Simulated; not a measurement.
Reactions of `Fc1cccc(C(F)(F)F)c1`.

Program: an electronic-structure code. Geometries: PBE0-D4/def2-TZVP. ΔE: electronic, gas phase. CBS: MP2 limit from def2 TZ/QZ plus the TZ coupled-cluster correction, frozen cores. This one scheme is used for every species, atoms too. For atomizations the MP2-based limit and the directly extrapolated one differ by several kJ/mol either way, and by 10 to 25 for some Ge, Se and Sn compounds, so smaller differences from it don't rank the levels. DFT in def2-TZVPP. B3LYP here is the variant with VWN-RPA as its local correlation; programs differ in this. Open shells (•) are unrestricted, without spin–orbit coupling. Spin–orbit coupling would lower the free atoms: a little for C, F. For Se outer-core shells are correlated without core-valence functions, so the limit isn't a true one: a few kJ/mol of doubt a bond, and 10 to 20 or more in all where bonds break to atoms. Scalar relativity is left out up to krypton. Each species was taken in one conformer, which may not be the lowest.

```
                                                     reaction  CCSD/CBS(def2) (kJ/mol)  B3LYP-D4 (kJ/mol)  MP2/CBS(def2) (kJ/mol)  PBE-D4 (kJ/mol)
             `Fc1cccc(C(F)(F)F)c1` → `Fc1cccc(F)c1` + `F[C]F`                      298                290                     324              297
`Fc1cccc(C(F)(F)F)c1` + `C=CS` → `C=CSC(F)(F)F` + `Fc1ccccc1`                       35                 31                      34               27
          `Fc1cccc(C(F)(F)F)c1` + H₂ → `Fc1ccccc1` + `FC(F)F`                      -51                -46                     -41              -40
 `Fc1cccc(C(F)(F)F)c1` + H₂Se → `FC(F)(F)[SeH]` + `Fc1ccccc1`                       42                 38                      41               33
      `Fc1cccc(C(F)(F)F)c1` + H–F → `Fc1cccc(F)c1` + `FC(F)F`                       52                 38                      65               38
                   `Fc1cccc(C(F)(F)F)c1` → 7 C• + 4 F• + 4 H•                     6999               7175                    7458             7535
```

Question: Give the CCSD(T)/CBS values in the same order. (Best estimate.)

Answer: The calculation gave: 300, 34, -45, 41, 55, 7159 kJ/mol.

Largest T1 diagnostic: 0.017, for `F[C]F`.

Wall times of runs on species here (2 to 15 atoms): PBE0-D4/def2-TZVPP single point (11 runs), 0.05 to 8.5 s each on 2 to 4 threads, plus one NVIDIA H100 GPU for 2 of the runs; B3LYP-D4/def2-TZVPP single point (11 runs), 0.1 to 12 s each on 2 to 4 threads, plus one NVIDIA H100 GPU for 2 of the runs; CCSD(T)/def2-TZVPP single point (11 runs), 0.1 s to 5.1 min each on 2 to 4 threads, plus one NVIDIA H100 GPU for 3 of the runs; PBE0-D4/def2-TZVP vibrational analysis (10 runs), 0.15 s to 4.7 min each on 2 to 4 threads, plus one NVIDIA H100 GPU for 2 of the runs. They ran on various AMD EPYC, Arm Neoverse and Intel Xeon processors (where recorded). Some hosts and some GPUs were shared with other jobs. The program was a development build.
